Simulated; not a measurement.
Input (FCI/6-31G):

Input:
```yaml
crystal:
  periodic: [false, false, false]
  atoms:
    - {symbol: Si, position_ang: [-0.00000000, -0.00000000, -0.10196874]}
    - {symbol: H, position_ang: [0.00000000, 0.00000000, 1.42756239]}
basis:
  gaussian:
    orbitals: 6-31G
magnetization: {spin_polarized: true, initial_magnetization: 1}
correlation: {method: fci, electrons: outside_noble_gas}
```

Output:

```
Functional definition: HF
integrals: 0.00 GiB planned
287 factors; integrals over basis functions are off by at most 3.4e-8 eV
mean field: 0.04 GiB planned
mean field evaluation 1: about -7874.5799 eV, gradient 3.4e0 eV
mean field evaluation 2: about -7874.5803 eV, gradient 3.4e0 eV
mean field evaluation 4: about -7874.7590 eV, gradient 3.0e-1 eV
mean field evaluation 8: about -7874.7611 eV, gradient 5.7e-7 eV
mean field evaluation 16: about -7874.7611 eV, gradient 4.0e-6 eV
mean field evaluation 32: about -7874.7612 eV, gradient 1.7e-1 eV
mean field -7874.76106641 eV, -289.3921314857 hartree, gradient 1.4e-6 eV, S^2 0.753206; 4 other end points of the search recorded, 0 dependent functions left out
5 core orbitals not correlated
reference -7874.74120885 eV, -289.3914017341 hartree; 3, 2 occupied and 7, 8 virtual orbitals, 287 factors
configuration interaction: 0.02 GiB planned
state -7875.99252765 eV, -289.4373868517 hartree
Total energy: -7875.99252765 eV, -289.4373868517 hartree
```
